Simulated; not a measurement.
The numbers below are computed, except where a source is named.
Polarisability of the protactinium ion Pa3+, [Rn] 5f2, at imaginary frequency. Level of theory: scalar-relativistic Kohn-Sham, LDA (Slater exchange, Perdew-Wang correlation), spin-unpolarised, spherical densities, finite nucleus; Fermi nuclear charge, rms radius 5.6995 fm (a radial shooting solver on a logarithmic mesh with Libxc functionals). Response by self-consistent Sternheimer equations with the Hartree and adiabatic LDA kernel, the relativistic mass of each level held fixed and spin-orbit coupling left out.

w (hartree),alpha1(iw) (bohr^3)
0.00266,12.63
0.0143,12.56
0.0360,12.21
0.0697,11.42
0.118,10.41
0.186,9.534
0.280,8.798
0.413,8.001
0.605,6.929
0.892,5.495
1.35,3.846
2.12,2.323
3.59,1.178
6.94,0.4522
17.5,0.1049

Static values: alpha1 = 12.63 bohr^3 (1.872 angstrom^3; uncoupled 27.38). C6 = 81.39, triple-dipole C9 = 603.4 atomic units. One-pole (London) frequency 4 C6 / (3 alpha1^2) = 0.680 hartree, against 0.901 for minus the highest occupied eigenvalue.

Timing: the calculation behind this took 1.1 s of wall time on one thread (processor not recorded).
